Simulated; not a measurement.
Reactions of CH6AlClOSi (`[SiH3]O[CH2][AlH][Cl]`).

Gas-phase electronic energies from the program, PBE0-D4/def2-TZVP geometries. CCSD(T)/CBS is the MP2 limit (def2-TZVPP, def2-QZVPP) plus CCSD(T) − MP2 in def2-TZVPP, frozen cores. This one scheme is used for every species. Functionals use def2-TZVPP. B3LYP here is the variant with VWN-RPA as its local correlation; programs differ in this. Each species was taken in one conformer, which may not be the lowest.

| reaction | CCSD(T)/CBS(def2) (eV) |
| --- | --- |
| `[SiH3]O[CH2][AlH][Cl]` + `[SiH3]N[SiH3]` → `[SiH3][N]([SiH3])[AlH][Cl]` + `CO[SiH3]` | -1.25 |
| `[SiH3]O[CH2][AlH][Cl]` + `CC[SiH2]O` → `O[SiH2]CC[SiH3]` + `O[CH2][AlH][Cl]` | ? |
| `[SiH3]O[CH2][AlH][Cl]` + `C#C[SiH3]` → `C#C[SiH2][AlH][Cl]` + `CO[SiH3]` | -0.15 |
| `[SiH3]O[CH2][AlH][Cl]` + `BO` → `BOCO[SiH3]` + `[AlH2][Cl]` | 0.44 |

(1) Fill in the missing values. (An estimate is asked.)

Largest T1 diagnostic: 0.014, for `BO`.

Answers

(1) Computed: `[SiH3]O[CH2][AlH][Cl]` + `CC[SiH2]O` → `O[SiH2]CC[SiH3]` + `O[CH2][AlH][Cl]`: +1.10 eV.

Wall times of runs on species here: PBE0-D4/def2-TZVP vibrational analysis (11 runs), 2.9 s to 3.2 min each. They ran on 2 to 4 threads of various AMD EPYC, Arm Neoverse and Intel Xeon processors (where recorded), plus one NVIDIA H100 GPU for 2 of the runs. Some shared hosts and GPUs; development build.
